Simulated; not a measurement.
The numbers below are computed, except where a source is named.
The nobelium ion No56+, 46 electrons, occupied as [Kr] 4d10 (the NIST ground configuration).

Level of theory: non-relativistic Kohn-Sham, LB94 model potential, spin-polarised, spherical densities, point nucleus; relativity is left out, which matters for an element this heavy (a radial shooting solver on a logarithmic mesh with Libxc functionals).

Energy parts (hartree):
part                   energy
kinetic            30526.9346
electron-nucleus  -66968.6773
Hartree             6327.2013
(The LB94 potential has no energy functional, so no total or exchange-correlation energy is given.)

Orbitals (lengths in bohr, moments of r in powers of bohr; <r^-3> diverges for s and p1/2):
1s: occ. 2; eigenvalue (hartree) -4690.882
2s: occ. 2; eigenvalue (hartree) -919.8659
2p: occ. 6; eigenvalue (hartree) -896.5383; <r^-3> 38980
3s: occ. 2; eigenvalue (hartree) -316.8975
3p: occ. 6; eigenvalue (hartree) -305.5600; <r^-3> 9260
3d: occ. 10; eigenvalue (hartree) -284.4472; <r^-3> 1694
4s: occ. 2; eigenvalue (hartree) -148.5209
4p: occ. 6; eigenvalue (hartree) -143.1453; <r^-3> 2998
4d: occ. 10; eigenvalue (hartree) -133.4272; <r^-3> 534.8
5s: occ. 0; eigenvalue (hartree) -86.75011
5p: occ. 0; eigenvalue (hartree) -84.08755; <r^-3> 1315

The highest occupied level is 4d at -3630.7 eV. The density falls to 0.001 e/bohr^3 at r = 0.81 bohr.

The run behind this took 0.15 s of wall time on one thread (processor not recorded).
